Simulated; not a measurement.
Values are calculated unless marked as measured or tabulated.
The nuclear charge of neutral actinium is varied continuously with 89 electrons held in [Rn] 6d1 7s2. Code: a radial shooting solver on a logarithmic mesh with Libxc functionals. Model: scalar-relativistic Kohn-Sham, r2SCAN, spin-polarised, spherical densities, finite nucleus; open shells are filled with parallel spins first (spin-orbit coupling, left out, can overturn this in heavy ions); meta-GGA in the generalised Kohn-Sham scheme; Fermi nuclear charge, rms radius 5.6697 fm. By the Hellmann-Feynman theorem dE/dZ = E(electron-nucleus)/Z, the electronic potential at the nucleus (averaged over a nucleus of fixed radius). The scalar-relativistic energy here is not variational (the density holds large components alone), so the two differ by a part that grows with Z.

[
 {"Z": "88.75", "E (hartree)": "-25511.1340", "E(electron-nucleus)/Z (hartree)": "-723.397", "HOMO": "6d", "e(HOMO) (eV)": "-0.975", "<r> HOMO (bohr)": "3.834"},
 {"Z": "89", "E (hartree)": "-25694.5416", "E(electron-nucleus)/Z (hartree)": "-726.742", "HOMO": "6d", "e(HOMO) (eV)": "-2.433", "<r> HOMO (bohr)": "3.506"},
 {"Z": "89.25", "E (hartree)": "-25878.8106", "E(electron-nucleus)/Z (hartree)": "-730.091", "HOMO": "6d", "e(HOMO) (eV)": "-4.066", "<r> HOMO (bohr)": "3.276"},
 {"Z": "89.5", "E (hartree)": "-26063.9428", "E(electron-nucleus)/Z (hartree)": "-733.448", "HOMO": "6d", "e(HOMO) (eV)": "-5.847", "<r> HOMO (bohr)": "3.100"},
 {"Z": "89.75", "E (hartree)": "-26249.9400", "E(electron-nucleus)/Z (hartree)": "-736.811", "HOMO": "6d", "e(HOMO) (eV)": "-7.757", "<r> HOMO (bohr)": "2.957"},
 {"Z": "90", "E (hartree)": "-26436.8045", "E(electron-nucleus)/Z (hartree)": "-740.183", "HOMO": "6d", "e(HOMO) (eV)": "-9.785", "<r> HOMO (bohr)": "2.837"}
]

The central difference of E at Z = 89 is -735.353 hartree, to compare with the third column; the second derivative is -13.8 hartree.

Timing: 6 timed runs behind this took 0.27 to 0.3 s of wall time each (median 0.28 s), on one thread (processor not recorded).
